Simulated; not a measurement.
The same carbene extrusion along the group B, Al, Ga, In.

Isolated molecules relaxed with PBE0-D4/def2-TZVP; ΔE leaves out vibrations. CCSD(T)/CBS is the MP2 limit (def2-TZVPP, def2-QZVPP) plus CCSD(T) − MP2 in def2-TZVPP, frozen cores. This one scheme is used for every species. Functionals use def2-TZVPP. Triplets are unrestricted, without spin–orbit coupling. def2 core potentials past Kr. For Ga, In outer-core shells are correlated without core-valence functions, which leaves a few kJ/mol of doubt a bond. Scalar relativity is left out up to krypton. One conformer a species, not always the lowest.

```csv
reaction,CCSD(T)/CBS(def2) (kJ/mol)
`COB(O)S` → `[CH2]` (triplet) + `OB(O)S`,389
`C[O][Al]([OH])[SH]` → `[CH2]` (triplet) + `[OH][Al]([OH])[SH]`,372
`C[O][Ga]([OH])[SH]` → `[CH2]` (triplet) + `[OH][Ga]([OH])[SH]`,374
`C[O][In]([OH])[SH]` → `[CH2]` (triplet) + `[OH][In]([OH])[SH]`,?
```

Fill in the missing values. (Estimate.)

Computed: `C[O][In]([OH])[SH]` → `[CH2]` (triplet) + `[OH][In]([OH])[SH]`: +371.6 kJ/mol.

Largest T1 diagnostic: 0.016, for `[OH][In]([OH])[SH]`.

Wall-clock times of runs on species here (3 to 10 atoms): PBE0-D4/def2-TZVPP single point (9 runs), 0.5 to 6.5 s each; PBE0-D4/def2-TZVP vibrational analysis (4 runs), 1.9 s to 2.3 min each. They ran on 2 to 4 threads of various AMD EPYC and Arm Neoverse processors (where recorded). Some hosts were shared with other jobs. The program was a development build.
